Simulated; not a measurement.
A set of 12 reactions (group exchange), with CCSD(T)/CBS values in kJ/mol:

```tsv
reaction	ΔE
`BS[SiH2]BC` + `[SiH3]CS` → `B[SiH2]CS` + `CB[SiH2]S`	120.2
`BN([SiH3])[SiH2]C` + `Cl[CH2][SnH3]` → `[BH2][SnH2][CH2]Cl` + `C[SiH2]N[SiH3]`	124.8
`[CH3][Ga]([NH2])[Cl]` + `CCS` → `C[CH2][Ga]([CH3])[Cl]` + `NS`	119.4
`CCBCC` + `BC` → `BCBCC` + `CC`	-22.1
`OB(Cl)C[SiH3]` + `CSC=O` → `CSB(O)Cl` + `O=CC[SiH3]`	-11.0
`[F][SnH2][AsH2]` + `C[SiH3]` → `C[SiH2][AsH2]` + `[F][SnH3]`	33.2
`C#CNC` + `[CH3][Ge][NH2]` → `C[CH2][Ge][NH2]` + `C#CN`	-18.4
`BO[SiH3]` + `[CH3][SbH][SH]` → `[CH3][Sb]([SiH3])[SH]` + `BO`	42.6
`NC(S)CS` + `CC(C)C` → `CC(C)CCS` + `NCS`	13.8
`C[O][GeH2][Cl]` + `C[Si](C)(C)C` → `C[O][GeH2][CH2][Si](C)(C)C` + HCl	66.8
`CC[Si](N)(O)Cl` + `[SbH3]` → `N[Si](O)(Cl)[SbH2]` + `CC`	-28.9
`COB[SiH2][SiH3]` + `C=C(S)Cl` → `C=C(Cl)BOC` + `[SiH3][SiH2]S`	-143.7
```

Gas-phase electronic energies from the program, PBE0-D4/def2-TZVP geometries. CBS: MP2 limit from def2 TZ/QZ plus the TZ coupled-cluster correction, frozen cores. This one scheme is used for every species. Functionals use def2-TZVPP. B3LYP here is the variant with VWN-RPA as its local correlation; programs differ in this. Elements past krypton have def2 core potentials. For As, Ga, Ge, Sb, Sn outer-core shells are correlated without core-valence functions, which leaves a few kJ/mol of doubt a bond. Scalar relativity is left out up to krypton. Each species was taken in one conformer, which may not be the lowest. Close contacts that the SMILES don't draw, and that count in the energies: Cl···B 2.10 Å in `[BH2][SnH2][CH2]Cl`.

Task: Give the mean, mean absolute and largest difference (level minus CCSD(T)/CBS, kJ/mol) for: PBE-D4, r2SCAN-D4, PBE0-D4, B3LYP-D4, ωB97M-V, PBE, r2SCAN, B3LYP, HF/def2-TZVPP, CCSD/def2-TZVPP, CCSD(T)/def2-TZVPP, MP2/def2-QZVPP, SCS-MP2/def2-QZVPP, HF/CBS(def2). (Best estimate.)

Result: the program gave:
```
             level  mean  mean absolute  largest
            PBE-D4  -1.2            7.8    -19.3
         r2SCAN-D4   2.4            4.1     12.6
           PBE0-D4  -1.2            4.6    -12.3
          B3LYP-D4   2.6            3.9     11.3
           ωB97M-V   1.5            3.8      8.9
               PBE   0.2            8.2     16.3
            r2SCAN   2.9            4.3     15.1
             B3LYP   4.8            6.6     25.3
     HF/def2-TZVPP   8.3           16.3     45.4
   CCSD/def2-TZVPP   1.7            4.8     13.1
CCSD(T)/def2-TZVPP   1.2            3.0      8.4
    MP2/def2-QZVPP   0.8            2.4      9.4
SCS-MP2/def2-QZVPP   2.5            3.2      9.7
      HF/CBS(def2)   8.8           16.8     45.9
```

The largest T1 diagnostic in the set is 0.016, for `CSC=O` (customary mark 0.02).

CCSD(T)/CBS is a level of theory with its own doubt, and the functionals carry their triple-zeta basis error, so these figures describe this set and don't rank the functionals.

Wall times of runs on species here (2 to 24 atoms): PBE-D4/def2-TZVPP single point (47 runs), 0.25 to 16 s each on 2 to 6 threads, plus one NVIDIA H100 GPU for 5 of the runs; B3LYP-D4/def2-TZVPP single point (47 runs), 0.25 to 19 s each on 2 to 6 threads, plus one NVIDIA H100 GPU for 5 of the runs; B97M-V/def2-TZVPP single point (41 runs), 0.7 to 75 s each on 2 to 6 threads, plus one NVIDIA H100 GPU for 5 of the runs; CCSD(T)/def2-QZVPP single point (8 runs), 0.95 s to 4.8 min each on 2 threads, plus one NVIDIA H100 GPU for 3 of the runs; PBE0-D4/def2-TZVP relaxation (47 runs), 0.65 s to 7 min each on 2 to 6 threads, plus one NVIDIA H100 GPU for 6 of the runs; PBE0-D4/def2-TZVP vibrational analysis (38 runs), 1.5 s to 6.5 min each on 2 to 4 threads, plus one NVIDIA H100 GPU for 3 of the runs. They ran on various AMD EPYC, Arm Neoverse and Intel Xeon processors (where recorded). Some hosts and some GPUs were shared, and the program was a development build.
